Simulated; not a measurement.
Results at the PBE0-D4/def2-TZVP geometry: size of the dipole moment (PBE/def2-TZVPP) 1.92 D; HOMO–LUMO gap (B3LYP/def2-TZVPP) 6.42 eV; LUMO energy (PBE/def2-TZVPP) -0.18 eV.

Each molecule was computed in one conformer, which needn't be the lowest.

Which molecule gave them?
A. `C#CNCN`
B. `C#CC(C)F`
C. `[SiH3]C1(Cl)C=C1`
D. `C=[C](N)[AlH2]`

A. The others give `C=[C](N)[AlH2]`: 1.72, 4.22, -2.24; `C#CC(C)F`: 1.75, 7.94, -0.77; `[SiH3]C1(Cl)C=C1`: 2.56, 6.52, -1.84.

B3LYP here is the variant with VWN-RPA as its local correlation; programs differ in this.

Wall times of runs on species here: PBE0-D4/def2-TZVP vibrational analysis (2 runs), 2.6 to 3.2 min each. They ran on 2 threads of Arm Neoverse V1. Shared hosts; development build.
